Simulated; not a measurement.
An input meant for CoC4 (charge 0, doublet).

```yaml
crystal:
  periodic: [false, false, false]
  atoms:
    - {symbol: Co, position_ang: [-1.044231, -0.234158, 0.133714]}
    - {symbol: C, position_ang: [-0.095811, -1.601659, 0.433838]}
    - {symbol: C, position_ang: [0.516412, 0.738134, -0.100341]}
    - {symbol: C, position_ang: [0.672681, -0.715905, 0.223716]}
    - {symbol: C, position_ang: [-0.366488, 1.599670, -0.394533]}
basis:
  gaussian: {orbitals: def2-mTZVP}
magnetization: {spin_polarized: true, initial_magnetization: 1}
hamiltonian: {xc: {name: HF}}
scf: {omitted_lower_state_checks: [starts]}
relax: {f_tol: 0.0001, max_steps: 1}
```

```sh
$ dft run in.yaml --threads 4 --pin off --events-out ev --progress --plain --max-ram 8704MiB
```

Q: Predict how the program answers.

A: The SCF steps converged, but the relaxation ran out of steps. The relaxation is allowed too few steps for its threshold.
```
Functional definition: HF
1108 factors; integrals over basis functions are off by at most 3.3e-4 eV
mean field evaluation 1: about -41680.6666 eV, gradient 7.5e1 eV
mean field evaluation 2: about -41680.6713 eV, gradient 7.5e1 eV
mean field evaluation 4: about -41695.8291 eV, gradient 1.9e1 eV
mean field evaluation 8: about -41700.4810 eV, gradient 1.9e0 eV
mean field evaluation 16: about -41700.5124 eV, gradient 2.9e-1 eV
mean field evaluation 32: about -41701.5200 eV, gradient 9.3e-6 eV
mean field -41701.51999279 eV, -1532.5025934296 hartree, gradient 9.3e-6 eV, S^2 2.219855; 0 other end points of the search recorded, 0 dependent functions left out
reference -41701.51999279 eV, -1532.5025934296 hartree; 26, 25 occupied and 83, 84 virtual orbitals, 1108 factors
relax step   1: F+E_penalty+E_count = -41701.51999279 eV  Δ(F+E_penalty+E_count) = +0.000e0 eV  max|allowed force component| = 1.179e1 eV/Å  Δτ_max = 0.0000 Å  (211 SCF iters, accepted)
Error: geometry relaxation did not converge after 1 steps: max|allowed force component| = 1.18e1 eV/Å (threshold 1.0e-4). Raise `relax.max_steps` over both its present limit and 1, loosen `relax.f_tol`, or start from a geometry closer to equilibrium. Where this run's directory can be resumed (`checkpoint.write`), a resume goes on for up to `relax.max_steps` more
```

Timing: the run behind this (5 atoms in its input) lasted 8 s of wall time on 4 threads of Arm Neoverse N1. The host was shared, so the time is rough. The program was a development build.
